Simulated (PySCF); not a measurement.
PySCF 2.14 output of an unrestricted PW91 calculation on a single atom or ion in cc-pVDZ-X2C, with the spin-free X2C one-electron Hamiltonian (Gaussian nucleus):

```
SCF conv_tol = 1e-09
number electrons alpha = 50  beta = 47
    J. P. Perdew. In P. Ziesche and H. Eschrig, editors, Proceedings of the 75. WE-Heraeus-Seminar and 21st Annual International Symposium on Electronic Structure of Solids, 11. Berlin, 1991. Akademie Verlag.
    J. P. Perdew, J. A. Chevary, S. H. Vosko, K. A. Jackson, M. R. Pederson, D. J. Singh, and C. Fiolhais.,  Phys. Rev. B 46, 6671 (1992)
    J. P. Perdew, J. A. Chevary, S. H. Vosko, K. A. Jackson, M. R. Pederson, D. J. Singh, and C. Fiolhais.,  Phys. Rev. B 48, 4978 (1993)
    J. P. Perdew. In P. Ziesche and H. Eschrig, editors, Proceedings of the 75. WE-Heraeus-Seminar and 21st Annual International Symposium on Electronic Structure of Solids, 11. Berlin, 1991. Akademie Verlag.
    J. P. Perdew, J. A. Chevary, S. H. Vosko, K. A. Jackson, M. R. Pederson, D. J. Singh, and C. Fiolhais.,  Phys. Rev. B 46, 6671 (1992)
    J. P. Perdew, J. A. Chevary, S. H. Vosko, K. A. Jackson, M. R. Pederson, D. J. Singh, and C. Fiolhais.,  Phys. Rev. B 48, 4978 (1993)
cycle= 1 E= -32948.0864638431  delta_E= 0.00189  |g|= 0.377  |ddm|= 0.491
cycle= 2 E= -32947.9507101754  delta_E= 0.136  |g|= 0.97  |ddm|= 0.61
cycle= 3 E= -32948.1140895039  delta_E= -0.163  |g|= 0.0555  |ddm|= 0.363
cycle= 4 E= -32948.1148629081  delta_E= -0.000773  |g|= 0.0084  |ddm|= 0.0375
cycle= 5 E= -32948.1148779565  delta_E= -1.5e-05  |g|= 0.000203  |ddm|= 0.00491
cycle= 6 E= -32948.1148779857  delta_E= -2.92e-08  |g|= 3.48e-05  |ddm|= 0.00107
cycle= 7 E= -32948.1148779863  delta_E= -5.46e-10  |g|= 1.1e-05  |ddm|= 0.000126
converged SCF energy = -32948.1148779863  <S^2> = 3.7532706  2S+1 = 4.001635
```

The run itself started from symmetry-adapted Hartree-Fock orbitals and held the occupation by maximum overlap, on a logarithmic radial grid, so the iterations belong to that start.

**Question.** Which element, charge and spin multiplicity is this?

**Answer.** Cf⁺ (californium, charge +1), multiplicity 4; the state was [Rn] 5f11, one real determinant (an excited configuration).

⟨L²⟩ = 34.02 against 42 for a pure I term, so this real determinant mixes terms. Spin-orbit coupling, absent here, splits the open shell strongly.
